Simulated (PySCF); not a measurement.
Two-component Hartree-Fock for Md(74+) (mendelevium, charge +74)

Start: [Ar] 3d9; 3d3/2 filled at m_j = -1/2, +1/2, +3/2; 3d5/2 filled at m_j = -5/2, -3/2, -1/2, +1/2, +3/2, +5/2. Calculated with PySCF 2.14 in an even-tempered Gaussian basis (15 s from 28 bohr⁻², ratio 2.8; 13 p from 37 bohr⁻², ratio 2.8; 8 d from 37 bohr⁻², ratio 2.8; 3 f from 130 bohr⁻², ratio 3): generalised Hartree-Fock with the X2C-1e Hamiltonian and a Gaussian nucleus; one run each with spin-orbit coupling (SO) screened by Boettger's factors, then bare. This is a chosen level, not necessarily the ground level.

```csv
spinor shell,electrons,"ε, screened SO (eV)","ε, bare SO (eV)",weight of nominal j (bare SO),"rms radius, bare SO (bohr)"
1s1/2,2,-151860.7,-151854.3,1.000,0.0131
2s1/2,2,-33885.8,-33884.1,1.000,0.0533
2p1/2,2,-32968.3,-33104.8,1.000,0.0439
2p3/2,4,-26785.1,-26757.1,1.000,0.0549
3s1/2,2,-12460.8,-12460.4,1.000,0.134
3p1/2,2,-12053.0,-12086.2,1.000,0.126
3p3/2,4,-10500.4,-10493.2,1.000,0.147
3d3/2,3,-9941.0,-9962.7,1.000,0.124
3d5/2,6,-9639.1,-9626.6,1.000,0.130
```

```csv
quantity,screened SO,bare SO
E (hartree),-30202.11636,-30209.41512
M_J,3/2,3/2
⟨J²⟩,3.750,3.750
⟨L²⟩,6.267,6.282
⟨S²⟩,1.017,1.031
```

Each row is a mean over spinors that exchange with the open shell spreads, by up to 39.496 eV (3p1/2).

Breit and QED terms are absent; they matter most for the inner s and p1/2 levels.

Densities and radii are taken from the X2C orbitals without a picture-change correction, which distorts them close to the nucleus.
